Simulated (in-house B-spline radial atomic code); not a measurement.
Radial electron density of Rn²⁺, [Xe] 4f14 5d10 6s2 6p4. Computed with a radial B-spline atomic code at the basis-set limit: scalar-relativistic (X2C) LDA PW92, spin-polarised, spherical fractional occupations, Fermi nucleus of rms radius 5.6915 fm.

One-electron X2C: radii and densities carry no picture-change correction, so inner-shell <1/r> comes out high (for 1s by about 2 % at Z = 33, 5 % at 54, 10 % at 75, 30 % at 118) and <r> low.

Columns: r (bohr), 4πr²n(r) (electrons per bohr), bar.

```
0.000233    4.278 #
 0.00029    5.705 ##
0.000362     7.59 ##
0.000452    10.05 ###
0.000565    13.24 ####
0.000705    17.33 #####
 0.00088    22.53 ######
  0.0011    29.14 ########
 0.00137    37.18 ##########
 0.00171    47.03 #############
 0.00214    58.83 ################
 0.00267    72.08 ###################
 0.00333    86.42 #######################
 0.00416      101 ###########################
 0.00519    114.1 ##############################
 0.00648    123.8 #################################
 0.00809    128.3 ##################################
  0.0101    126.3 ##################################
  0.0126    118.9 ################################
  0.0157    110.2 #############################
  0.0197    106.9 ############################
  0.0245    115.4 ###############################
  0.0306    135.8 ####################################
  0.0382    157.9 ##########################################
  0.0477    165.2 ############################################
  0.0596    150.9 ########################################
  0.0744    131.8 ###################################
  0.0929    133.4 ####################################
   0.116    152.4 #########################################
   0.145      151 ########################################
   0.181    116.2 ###############################
   0.226    91.44 ########################
   0.282    101.7 ###########################
   0.352      106 ############################
   0.439    76.98 #####################
   0.548    44.89 ############
   0.684    32.88 #########
   0.854     27.9 #######
    1.07    19.01 #####
    1.33    11.07 ###
    1.66    6.709 ##
    2.07    4.267 #
    2.59    2.232 #
    3.23   0.8223 
    4.04   0.1851 
    5.04  0.02364 
    6.29 0.001483 
    7.85 3.927e-05
```

On this grid the curve has 4 maxima, near 0.00809, 0.0477, 0.116, 0.352 bohr.

The 6p up radial function P(r) = rR(r), positive near the nucleus:

```csv
r (bohr),P
0.000565,0.0009306
0.00088,0.001715
0.00137,0.003215
0.00214,0.006141
0.00333,0.01173
0.00519,0.02227
0.00809,0.04111
0.0126,0.07129
0.0197,0.1103
0.0306,0.1349
0.0477,0.09309
0.0744,-0.05437
0.116,-0.1827
0.181,-0.01842
0.282,0.2558
0.439,-0.01034
0.684,-0.3986
1.07,0.0605
1.66,0.7173
2.59,0.6479
4.04,0.2053
6.29,0.01849
```

The run behind this needed 0.4 s of wall time on one thread (processor not recorded).
